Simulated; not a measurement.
Reactions of AlGeH7Si, SMILES `[AlH2][SiH2][GeH3]`.

Gas-phase electronic energies from the program, PBE0-D4/def2-TZVP geometries. CCSD(T)/CBS adds triple-zeta CCSD(T) − MP2 to the extrapolated MP2 energy (def2 sets, frozen cores). This one scheme is used for every species. Functionals use def2-TZVPP. Elements past krypton have def2 core potentials. For Ge, Te outer-core shells are correlated without core-valence functions, which leaves a few kJ/mol of doubt a bond. Scalar relativity is left out up to krypton. Each species was taken in one conformer, which may not be the lowest. Close contacts that the SMILES don't draw, and that count in the energies: Al···Te 2.86 Å in `O=C[Te][SiH2][AlH2]`; Al···F 1.99 Å in `[F][Al]([F])[S][AlH2]`.

```tsv
reaction	ωB97M-V (kcal/mol)	B2PLYP (kcal/mol)	CCSD/CBS(def2) (kcal/mol)
`[AlH2][SiH2][GeH3]` + `F[Si](F)(F)[GeH3]` → `[GeH3][SiH2][GeH3]` + `F[Si](F)(F)[AlH2]`	1.0	0.8	0.8
`[AlH2][SiH2][GeH3]` + `[SiH3][SiH2][SiH2][GeH2][SiH2][SiH3]` → `[SiH3][SiH2][SiH2][GeH2][SiH2][GeH3]` + `[AlH2][SiH2][SiH3]`	-0.1	-0.1	-0.1
`[AlH2][SiH2][GeH3]` + `O[SiH](O)F` → `O[SiH](F)[O][GeH3]` + `[AlH2][SiH3]`	-3.3	-4.1	-3.3
`[AlH2][SiH2][GeH3]` + `NBCl` → `[AlH2][BH]Cl` + `N[SiH2][GeH3]`	34.3	34.8	33.5
`[AlH2][SiH2][GeH3]` + `CCC(C)S` → `CC[CH](C)[AlH2]` + `S[SiH2][GeH3]`	-16.2	-14.7	-14.3
`[AlH2][SiH2][GeH3]` + `C=N` → `C=N[SiH2][GeH3]` + `[AlH3]`	-5.3	-4.9	-3.8
`[AlH2][SiH2][GeH3]` + H–F → `F[SiH2][AlH2]` + GeH₄	-22.3	-23.3	-21.4
`[AlH2][SiH2][GeH3]` + H₂ → `[SiH3][GeH3]` + `[AlH3]`	-2.8	-2.8	-2.1
`[AlH2][SiH2][GeH3]` + `O=C[TeH]` → `O=C[Te][SiH2][AlH2]` + GeH₄	-14.9	-12.7	-13.8
`[AlH2][SiH2][GeH3]` + `[F][Al]([F])[SH]` → `[F][Al]([F])[S][AlH2]` + `[SiH3][GeH3]`	-34.6	-32.2	-32.5
```

(1) Give the CCSD(T)/CBS values in the same order. (Estimate.)

Largest T1 diagnostic: 0.016, for `O=C[TeH]`.

## Answers

(1) Computed: 0.9, -0.1, -2.6, 34.0, -14.0, -3.5, -20.2, -0.8, -15.5, -32.9 kcal/mol.

Wall-clock times of runs on species here (2 to 20 atoms): PBE0-D4/def2-TZVPP single point (28 runs), 0.05 to 8.5 s each on 2 to 6 threads, plus one NVIDIA H100 GPU for 2 of the runs; PBE0-D4/def2-TZVP vibrational analysis (24 runs), 0.15 s to 4.4 min each on 2 to 4 threads. They ran on various Arm Neoverse and Intel Xeon processors (where recorded). Some hosts and some GPUs were shared, and the program was a development build.
